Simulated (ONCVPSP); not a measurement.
**Pseudopotential generation for Pb (Z = 82): ONCV, PBE, fully relativistic.**

```
Element                 : lead (Pb)
Generator               : ONCVPSP 4.0.1
Type                    : optimised norm-conserving Vanderbilt (ONCV)
Functional              : PBE
Relativity              : fully relativistic
Frozen core             : [Kr] 4d10 4f14 5s2
Valence charge          : 20
Reference configuration : 5p6 5d10 6s2 6p2
Partial waves           : 6s: rc 2.15 bohr, ncon 5, nbas 8, qcut 3.4 1/bohr, 2 projectors, debl 2.7 Ha; 5p+6p: rc 1.85 bohr, ncon 3, nbas 7, qcut 9.2 1/bohr, 2 projectors; 5d: rc 1.25 bohr, ncon 5, nbas 8, qcut 8.2 1/bohr, 2 projectors, debl 3.4 Ha
Local potential         : polynomial inside 1.20 bohr (lpopt 5, dvloc0 3 Ha)
Core correction         : Teter function fitted to the true core (icmod 2), fcfact 0.35
```

Open shells are filled in proportion to 2j + 1.

Problem. Is a potential produced?

Solution. No. ONCVPSP 4.0.1 stopped with "ERROR pspot: first pseudo wave function has node, program will stop": the optimised pseudo-wave of the first projector has a node, so the radial equation cannot be inverted for a potential. It happened in the s channel.

Timing: the ONCVPSP run behind this lasted 0.42 s of wall time on one thread (processor not recorded).
